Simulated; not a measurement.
Species: Tc+. Configuration: [Kr] 4d5 5s1 (the NIST ground configuration).

All-electron calculation, scalar-relativistic Kohn-Sham, PBEsol, spin-unpolarised, spherical densities, point nucleus. Program: a radial shooting solver on a logarithmic mesh with Libxc functionals.

Energy parts (Ry):
total: -8566.08397
kinetic: 8844.53401
electron-nucleus: -20626.29140
Hartree: 3467.17056
exchange-correlation: -251.49714

Orbitals (lengths in bohr, moments of r in powers of bohr):
| orbital | occ. | eigenvalue (Ry) | <r^4> | <1/r> |
|---|---|---|---|---|
| 1s | 2 | -1533.446 | 6.529e-06 | 44.69 |
| 2s | 2 | -219.2679 | 0.001199 | 10.08 |
| 2p | 6 | -196.3396 | 0.0008587 | 9.791 |
| 3s | 2 | -38.63252 | 0.06051 | 3.478 |
| 3p | 6 | -31.10747 | 0.06628 | 3.310 |
| 3d | 10 | -18.92004 | 0.07030 | 3.081 |
| 4s | 2 | -5.94565 | 2.433 | 1.293 |
| 4p | 6 | -3.88757 | 3.944 | 1.150 |
| 4d | 5 | -1.03752 | 22.81 | 0.8039 |
| 5s | 1 | -0.84014 | 163.7 | 0.4247 |

The highest occupied level is 5s at -11.431 eV. The density falls to 0.001 e/bohr^3 at r = 4.21 bohr. For comparison, the ionisation energy in NIST's Atomic Spectra Database is 15.260 eV (semi-empirical). In exact Kohn-Sham theory the highest level is minus the ionisation energy, but local and semilocal functionals leave it too shallow, through self-interaction and a potential that decays too fast; potentials with the right tail come closer.

Beside tabulated values, note that spin-unpolarised runs miss the spin-polarisation part of the exchange energy of open shells.

Time and hardware: the run behind this took 0.11 s of wall time on one thread (processor not recorded).
